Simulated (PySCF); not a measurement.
A side-by-side comparison of computed properties.

First species: C3H11F2NSi2.
InChI=1S/C3H11F2NSi2/c1-6(8-7)2-3(4)5/h3H,2,8H2,1,7H3

Second species: C6H9Cl2NO.
SMILES: `CCCNC(=O)/C(Cl)=C\Cl`

Levels: PBE0/pcSseg-1 for dipole moment, HOMO energy, LUMO energy and HOMO–LUMO gap; GFN2-xTB for rotational constant A and rotational constant C. Geometries: GFN2-xTB. Each structure is a single optimised conformer of the isolated species, non-relativistic unless stated; the electronic structure was computed with PySCF and density fitting.

Dipoles, sizes and rotational constants follow the conformer. The torsions of the flexible species, by atom-mapped SMILES:
- `[CH3:1][N:2]([CH2:3][CH:4]([F:5])[F:6])[SiH2:7][SiH3:8]`: C1–N2–C3–C4 -74°, N2–C3–C4–F5 -158°, C1–N2–Si7–Si8 -163°
- `[CH3:1][CH2:2][CH2:3][NH:4][C:5](=[O:6])/[C:7]([Cl:8])=[CH:9]\[Cl:10]`: C1–C2–C3–N4 -179°, C2–C3–N4–C5 111°, C3–N4–C5–O6 4°, N4–C5–C7–Cl8 5°

Values for the first species:

| Quantity | Value |
| --- | --- |
| Dipole moment | 1.65 D |
| HOMO energy | -6.74 eV |
| LUMO energy | -0.62 eV |
| HOMO–LUMO gap | 6.12 eV |
| Rotational constant A | 1.912 GHz |
| Rotational constant C | 0.610 GHz |

Estimate the same properties for the second species, and the change in each.

```
             property      first     second  second less first
        dipole moment     1.65 D     3.10 D            +1.45 D
          HOMO energy   -6.74 eV   -7.45 eV           -0.71 eV
          LUMO energy   -0.62 eV   -1.51 eV           -0.89 eV
        HOMO–LUMO gap    6.12 eV    5.94 eV           -0.18 eV
rotational constant A  1.912 GHz  1.459 GHz         -0.453 GHz
rotational constant C  0.610 GHz  0.375 GHz         -0.235 GHz
```

On the first: The dipole equals about 5.5 × 10⁻³⁰ C·m (1 D = 3.33564 × 10⁻³⁰ C·m). GFN2-xTB frequencies show an imaginary mode (70i cm⁻¹), so this geometry is no minimum at that level.

On the second: The dipole matches unit charges of opposite sign 0.65 Å apart (1 e·Å = 4.8032 D).

Of two timed runs behind this (PBE0/pcSseg-1 NMR shielding; inputs of 19 atoms), the shorter took 58 s of wall time and the longer 2 min, on one thread of Arm Neoverse N1 or Intel Xeon at 2.7 GHz. The hosts were shared with other jobs.
